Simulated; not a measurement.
A set of 12 reactions (ligand exchange), with CCSD(T)/CBS values in kJ/mol:

```tsv
reaction	ΔE
`B[S][GeH3]` + `[CH2]1[NH][AlH]1` → `B[N]1[CH2][AlH]1` + `[SH][GeH3]`	-41.9
`CN[SiH](N)[SiH3]` + `C=N` → `C=N[SiH](N)[SiH3]` + CH₃NH₂	13.6
`O[Si](O)(F)N[SiH2]F` + H–F → `O[Si](O)(F)F` + `N[SiH2]F`	-72.4
`[SiH3][O][In]([SH])[Br]` + `OB(O)O[SiH3]` → `OB(O[SiH3])O[SiH3]` + `[OH][In]([SH])[Br]`	26.2
`C[N]([SiH3])[AlH][F]` + H–F → `[F][AlH][F]` + `CN[SiH3]`	-84.8
`O[Si]([SiH3])(Cl)Cl` + `[OH][In]([Cl])[Cl]` → `[SiH3][O][In]([Cl])[Cl]` + `O[SiH](Cl)Cl`	-101.5
`CBCCO` + NH₃ → `CBN` + `CCO`	-136.8
`C=C[SiH2]I` + `[AsH3]` → `C=C[SiH2][AsH2]` + HI	59.8
`[CH3][AlH][O][SiH2][SiH3]` + `N=C=O` → `[CH3][AlH][N]=C=O` + `O[SiH2][SiH3]`	15.4
`CB(C)[SiH2]Cl` + `C=CN[SiH2]Cl` → `C=CN([SiH2]Cl)[SiH2]Cl` + `CBC`	-73.1
`[SiH3]OCS[SiH3]` + `NC(O)(O)F` → `NC(O)(F)O[SiH3]` + `OCS[SiH3]`	1.0
`[NH2][AlH][SeH]` + CH₃OH → `C[O][AlH][NH2]` + H₂Se	-7.8
```

Program: an electronic-structure code. Geometries: PBE0-D4/def2-TZVP. ΔE: electronic, gas phase. CCSD(T)/CBS adds triple-zeta CCSD(T) − MP2 to the extrapolated MP2 energy (def2 sets, frozen cores). This one scheme is used for every species. DFT in def2-TZVPP. B3LYP here is the variant with VWN-RPA as its local correlation; programs differ in this. def2 core potentials past Kr. For As, Br, Ge, I, In, Se outer-core shells are correlated without core-valence functions, which leaves a few kJ/mol of doubt a bond. Scalar relativity is left out up to krypton. Each species was taken in one conformer, which may not be the lowest.

Problem. Give the mean, mean absolute and largest difference (level minus CCSD(T)/CBS, kJ/mol) for: PBE-D4, r2SCAN-D4, PBE0-D4, B3LYP-D4, ωB97M-V, B2PLYP, PBE0, HF/def2-TZVPP, SCS-MP2/def2-TZVPP, CCSD/def2-TZVPP, CCSD(T)/def2-TZVPP, MP2/def2-QZVPP, SCS-MP2/def2-QZVPP, CCSD/CBS(def2). (Best estimate.)

Solution. The calculation gave: 
| level | mean | mean absolute | largest |
| --- | --- | --- | --- |
| PBE-D4 | 3.7 | 7.2 | 33.9 |
| r2SCAN-D4 | -0.5 | 4.1 | 10.6 |
| PBE0-D4 | 2.7 | 5.0 | 21.6 |
| B3LYP-D4 | -1.9 | 4.8 | -8.8 |
| ωB97M-V | -1.8 | 2.2 | -4.9 |
| B2PLYP | -3.8 | 4.8 | -10.0 |
| PBE0 | 1.2 | 6.3 | 20.6 |
| HF/def2-TZVPP | -8.2 | 11.4 | -29.8 |
| SCS-MP2/def2-TZVPP | -3.3 | 4.1 | -12.1 |
| CCSD/def2-TZVPP | -2.1 | 3.0 | -5.4 |
| CCSD(T)/def2-TZVPP | -1.0 | 1.8 | -6.0 |
| MP2/def2-QZVPP | -1.3 | 2.6 | -9.4 |
| SCS-MP2/def2-QZVPP | -3.0 | 4.2 | -12.4 |
| CCSD/CBS(def2) | -1.1 | 1.7 | -4.3 |

The largest T1 diagnostic in the set is 0.018, for `N=C=O` (customary mark 0.02).

CCSD(T)/CBS is a level of theory with its own doubt, and the functionals carry their triple-zeta basis error, so these figures describe this set and don't rank the functionals.

Wall times of runs on species here (2 to 15 atoms): PBE-D4/def2-TZVPP single point (47 runs), 0.2 to 7 s each on 2 to 4 threads, plus one NVIDIA H100 GPU for 4 of the runs; B3LYP-D4/def2-TZVPP single point (47 runs), 0.25 to 14 s each on 2 to 4 threads, plus one NVIDIA H100 GPU for 4 of the runs; CCSD(T)/def2-QZVPP single point (12 runs), 0.75 s to 2.5 min each on 2 threads, plus one NVIDIA H100 GPU for 4 of the runs; PBE0-D4/def2-TZVP vibrational analysis (34 runs), 1.2 s to 3.1 min each on 2 to 4 threads, plus one NVIDIA H100 GPU for one of the runs. They ran on various AMD EPYC, Arm Neoverse and Intel Xeon processors (where recorded). Some hosts and some GPUs were shared, so the times are rough. The program was a development build.
